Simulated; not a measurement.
C₃H₉O₂Si, charge +1, singlet, at a GFN2-xTB geometry (a state made from the parent by changing its charge); WB97X/STO-3G.

Starting point, a job that works:

Input for the program:
Input:
```yaml
crystal:
  periodic: [false, false, false]
  atoms:
    - {symbol: C, position_ang: [-2.44274558, -1.08809767, 0.03961529]}
    - {symbol: O, position_ang: [-1.06054902, -0.77186697, -0.02059282]}
    - {symbol: Si, position_ang: [-0.01313020, 0.39409487, 0.04503691]}
    - {symbol: C, position_ang: [-0.26510611, 2.22953289, 0.26665799]}
    - {symbol: O, position_ang: [1.48864637, -0.00330412, -0.09535812]}
    - {symbol: C, position_ang: [2.39692074, -1.07912590, -0.27804020]}
    - {symbol: H, position_ang: [-3.01003715, -0.46201065, -0.64712299]}
    - {symbol: H, position_ang: [-2.54392873, -2.13406261, -0.24756349]}
    - {symbol: H, position_ang: [-2.80999092, -0.95053070, 1.05582965]}
    - {symbol: H, position_ang: [0.08715848, 2.78198290, -0.60481628]}
    - {symbol: H, position_ang: [-1.31341876, 2.48184224, 0.42192258]}
    - {symbol: H, position_ang: [0.30129935, 2.60198311, 1.12054823]}
    - {symbol: H, position_ang: [3.10954147, -1.05419355, 0.54588751]}
    - {symbol: H, position_ang: [2.92172128, -0.91769704, -1.21926212]}
    - {symbol: H, position_ang: [1.88228444, -2.03712884, -0.29773090]}
basis:
  gaussian:
    orbitals: STO-3G
hamiltonian:
  xc: {name: wB97X}
total_charge: 1
```

It converges to -552.60420 Eh.

Edit:
```diff
 total_charge: 1
+scf: {max_iter: 200}
```

### Question
What does the program do after this edit?

### Answer
A plane-wave key was typed in a Gaussian-basis run. The program stops before any SCF cycle: `Error: invalid value for 'basis.gaussian': such a run doesn't read scf.max_iter; remove what it names`.

Edit:
Input:
```diff
   atoms:
-    - {symbol: C, position_ang: [-2.44274558, -1.08809767, 0.03961529]}
-    - {symbol: O, position_ang: [-1.06054902, -0.77186697, -0.02059282]}
-    - {symbol: Si, position_ang: [-0.01313020, 0.39409487, 0.04503691]}
-    - {symbol: C, position_ang: [-0.26510611, 2.22953289, 0.26665799]}
-    - {symbol: O, position_ang: [1.48864637, -0.00330412, -0.09535812]}
-    - {symbol: C, position_ang: [2.39692074, -1.07912590, -0.27804020]}
-    - {symbol: H, position_ang: [-3.01003715, -0.46201065, -0.64712299]}
-    - {symbol: H, position_ang: [-2.54392873, -2.13406261, -0.24756349]}
-    - {symbol: H, position_ang: [-2.80999092, -0.95053070, 1.05582965]}
-    - {symbol: H, position_ang: [0.08715848, 2.78198290, -0.60481628]}
-    - {symbol: H, position_ang: [-1.31341876, 2.48184224, 0.42192258]}
-    - {symbol: H, position_ang: [0.30129935, 2.60198311, 1.12054823]}
-    - {symbol: H, position_ang: [3.10954147, -1.05419355, 0.54588751]}
-    - {symbol: H, position_ang: [2.92172128, -0.91769704, -1.21926212]}
-    - {symbol: H, position_ang: [1.88228444, -2.03712884, -0.29773090]}
+    - {symbol: C, position_ang: [-4.61612014, -2.05620659, 0.07486205]}
+    - {symbol: O, position_ang: [-2.00414719, -1.45861718, -0.03891479]}
+    - {symbol: Si, position_ang: [-0.02481248, 0.74473137, 0.08510743]}
+    - {symbol: C, position_ang: [-0.50097794, 4.21320655, 0.50391057]}
+    - {symbol: O, position_ang: [2.81313394, -0.00624388, -0.18020073]}
+    - {symbol: C, position_ang: [4.52952374, -2.03925240, -0.52541983]}
+    - {symbol: H, position_ang: [-5.68814584, -0.87307360, -1.22288522]}
+    - {symbol: H, position_ang: [-4.80732858, -4.03279387, -0.46782719]}
+    - {symbol: H, position_ang: [-5.31011325, -1.79624270, 1.99522887]}
+    - {symbol: H, position_ang: [0.16470566, 5.25718576, -1.14293712]}
+    - {symbol: H, position_ang: [-2.48200174, 4.69000212, 0.79731812]}
+    - {symbol: H, position_ang: [0.56937325, 4.91703546, 2.11752926]}
+    - {symbol: H, position_ang: [5.87618175, -1.99213709, 1.03157789]}
+    - {symbol: H, position_ang: [5.52125303, -1.73419607, -2.30407148]}
+    - {symbol: H, position_ang: [3.55700208, -3.84961559, -0.56262986]}
 basis:
```

### Question
What does the program do after this edit?

### Answer
Coordinates in bohr were typed under position_ang. The run ends without an error, but with the wrong result: -549.81197 Eh against -552.60420 Eh for the correct input (2.79 Eh).

Edit:
```diff
   atoms:
-    - {symbol: C, position_ang: [-2.44274558, -1.08809767, 0.03961529]}
+    - {symbol: C, position: [-2.44274558, -1.08809767, 0.03961529]}
```

### Question
What does the program do after this edit?

### Answer
position was typed without its unit. The program stops before any SCF cycle: `Error: invalid value for 'crystal.atoms': an atom of a molecule in open space has symbol and position_ang alone`.

Edit:
Input:
```diff
   gaussian:
-    orbitals: STO-3G
+  orbitals: STO-3G
 hamiltonian:
```

### Question
What does the program do after this edit?

### Answer
The block under gaussian lost its indent. The program stops before any SCF cycle: `Error: YAML parse error: error: line 20 column 11: 'gaussian:' is empty; name the basis at 'orbitals', or remove the key`.
